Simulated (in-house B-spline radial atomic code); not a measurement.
Successive ionisation energies of uranium; each step leads to the configuration of the next row (after the last: [Kr] 4d10 4f11). NIST's values go from ground level to ground level; the uncertainty of those that are theory runs from under 0.1 % in few-electron ions to several per cent in heavy many-electron ones. Computed with an all-electron radial atomic-structure program (B-spline basis): non-relativistic Hartree-Fock, average of the configuration, point nuclei.

This level leaves out relativity, spin-orbit splitting included, which matters for heavy ions.

```tsv
ion	configuration	ionisation energy (eV)	tabulated value (eV)	computed minus tabulated (eV)	highest orbital	largest mean radius (bohr)
U18+	[Xe] 4f14 5d6	437.6	431	6.6	5d	0.80685
U19+	[Xe] 4f14 5d5	?	?	?	?	?
U20+	[Xe] 4f14 5d4	493.9	497	-3.1	5d	0.79084
U21+	[Xe] 4f14 5d3	522.7	525	-2.3	5d	0.7832
U22+	[Xe] 4f14 5d2	551.9	557	-5.1	5d	0.77577
U23+	[Xe] 4f14 5d1	?	?	?	?	?
U24+	[Xe] 4f14	708.6	730	-21.4	5p	0.724
U25+	[Kr] 4d10 4f14 5s2 5p5	739.9	770	-30.1	5p	0.71851
U26+	[Kr] 4d10 4f14 5s2 5p4	?	?	?	?	?
U27+	[Kr] 4d10 4f14 5s2 5p3	803.5	840	-36.5	5p	0.70869
U28+	[Kr] 4d10 4f14 5s2 5p2	835.8	930	-94.2	5p	0.70393
U29+	[Kr] 4d10 4f14 5s2 5p1	868.4	970	-101.6	5p	0.69925
U30+	[Kr] 4d10 4f14 5s2	951.2	1070	-118.8	5s	0.68202
U31+	[Kr] 4d10 4f14 5s1	986.5	1110	-123.5	5s	0.67748
U32+	[Kr] 4d10 4f14	1315.9	1210	105.9	4f	0.3598
U33+	[Kr] 4d10 4f13	1380.0	1290	90.0	4f	0.35825
U34+	[Kr] 4d10 4f12	1445.2	1370	75.2	4f	0.35669
```

Problem. Fill in the row of U19+.

Solution. ionisation energy (eV): 465.5; tabulated value (eV): 458; computed minus tabulated (eV): 7.5; highest orbital: 5d; largest mean radius (bohr): 0.79872.

Problem. Fill in the row of U23+.

Solution. ionisation energy (eV): 581.5; tabulated value (eV): 585; computed minus tabulated (eV): -3.5; highest orbital: 5d; largest mean radius (bohr): 0.76855.

Problem. Fill in the row of U26+.

Solution. ionisation energy (eV): 771.5; tabulated value (eV): 800; computed minus tabulated (eV): -28.5; highest orbital: 5p; largest mean radius (bohr): 0.71355.

Timing: 18 timed runs behind this took 0.07 to 0.16 s of wall time each (median 0.11 s), on one thread (processor not recorded).
